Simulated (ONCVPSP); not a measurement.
## Pseudopotential generation for lanthanum: ONCV, PW91, scalar-relativistic.

lanthanum, optimised norm-conserving Vanderbilt (ONCV), made with ONCVPSP 4.0.1 (PW91, scalar-relativistic). Core [Kr] 4d10, reference 5s2 5p6 5d1 6s1 (charge +1). Waves: 5s+6s: rc 2.90 bohr, ncon 4, nbas 8, qcut 5.1 1/bohr, 2 projectors; 5p: rc 1.75 bohr, ncon 4, nbas 7, qcut 5 1/bohr, 3 projectors, debl 0.8 Ha; 5d: rc 4.00 bohr, ncon 3, nbas 8, qcut 4.5 1/bohr, 3 projectors, debl 2.8 Ha; f scattering state at 0.28 Ha: rc 3.55 bohr, ncon 5, nbas 8, qcut 3.3 1/bohr, 2 projectors, debl 3.6 Ha. Local part: polynomial inside 1.55 bohr (lpopt 5, dvloc0 4 Ha). Core correction: polynomial model core, fcfact 0.2.

In the p channel the program set the typed energies aside and used -1.038, 0.250, 1.050 Ha. In the f channel the program set the typed energies aside and used -0.377, 3.223 Ha.

All-electron outer shells of the reference configuration (PW91, scalar-relativistic, ld1.x):

```
shell  level (eV)  outermost node (bohr)  outermost maximum (bohr)
   5s      -44.81                   0.77                      1.41
   5p      -28.25                   0.83                      1.58
   5d       -8.55                   0.95                      2.19
   6s       -8.38                   1.85                      3.60
```

**Question.** Does the generator finish with these settings?

**Answer.** Yes, a potential is produced and its reference levels are reproduced.

**Question.** Estimate the cutoffs (Ha) at which the residual kinetic energy of the hardest occupied pseudo-wave falls to 1 and 0.1 mHa per electron.

**Answer.** 14 Ha and 41 Ha.

**Question.** What does a ghost test show?

**Answer.** Ghosts flagged at negative energy: p at -766.4 eV; GHOST(+) flagged for s at 68.8 eV. A true bound ghost makes a file unfit for plane-wave use.

**Question.** Which valence shell sets the plane-wave cutoff?

**Answer.** 5p: 14 Ha for 1 mHa per electron, against 7 Ha for 6s.

**Question.** Tests: 5s2 5p6 5d1 6s2; 5s2 5p6 5d1 6s0; 5s2 5p6 5d0 6s0; 5s2 5p5 5d1 6s2. Which has the largest error in its energy relative to the reference configuration, and how large is it?

**Answer.** 5s2 5p6 5d0 6s0, with +25 meV (all-electron minus pseudo) on +29.93 eV.

The ONCVPSP run behind this took 9.2 s on one thread (processor not recorded). Command: `oncvpsp.x < La.dat > La.out`.
